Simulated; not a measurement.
The numbers below are computed, except where a source is named.
All-electron atom: Sm4+ in [Xe] 4f4 (the NIST ground configuration).

Code: a radial shooting solver on a logarithmic mesh with Libxc functionals. Model: Dirac Kohn-Sham, PBE, spin-unpolarised, spherical densities, finite nucleus; open shells fill j = l - 1/2 first; Fermi nuclear charge, rms radius 5.0819 fm.

Energy parts (hartree):
total: -10430.8341
kinetic: 11309.5215
electron-nucleus: -25449.0169
Hartree: 3943.2296
exchange-correlation: -234.5684

Orbitals (lengths in bohr, moments of r in powers of bohr):
orbital  occ.  eigenvalue (hartree)   <1/r>      <r^4>      <r>
1s1/2       2             -1715.354   68.81  1.318e-06  0.02274
2s1/2       2             -281.7939   16.35  0.0002115  0.09650
2p1/2       2             -267.2051   16.33  0.0001315  0.08074
2p3/2       4             -245.0554   14.56  0.0001697  0.08736
3s1/2       2             -63.30392   5.944   0.008332   0.2546
3p1/2       2             -57.02389   5.858   0.007631   0.2442
3p3/2       4             -52.54020   5.411   0.009235   0.2570
3d3/2       4             -41.64356   5.284   0.006803   0.2287
3d5/2       6             -40.67034   5.172   0.007217   0.2326
4s1/2       2             -14.12527   2.486     0.2053   0.5772
4p1/2       2             -11.71156   2.381     0.2349   0.5906
4p3/2       4             -10.71626   2.232     0.2827   0.6189
4d3/2       4              -6.73648   2.019     0.4056   0.6576
4d5/2       6              -6.55665   1.982     0.4301   0.6675
4f5/2       4              -1.91306   1.508      1.809   0.8436
4f7/2       0              -1.88890   1.495      1.878   0.8513
5s1/2       2              -3.19525  0.9941      5.884    1.344
5p1/2       2              -2.49478  0.8964      8.788    1.474
5p3/2       4              -2.33533  0.8470      10.58    1.545
5d3/2       0              -1.36311  0.6469      30.87    1.985
5d5/2       0              -1.34394  0.6374      32.46    2.012
6s1/2       0              -1.14424  0.4444      123.1    2.920

The highest occupied level is 4f5/2 at -52.057 eV. The density falls to 0.001 e/bohr^3 at r = 3.16 bohr.

Run time: the run behind this took 0.14 s of wall time on one thread (processor not recorded).
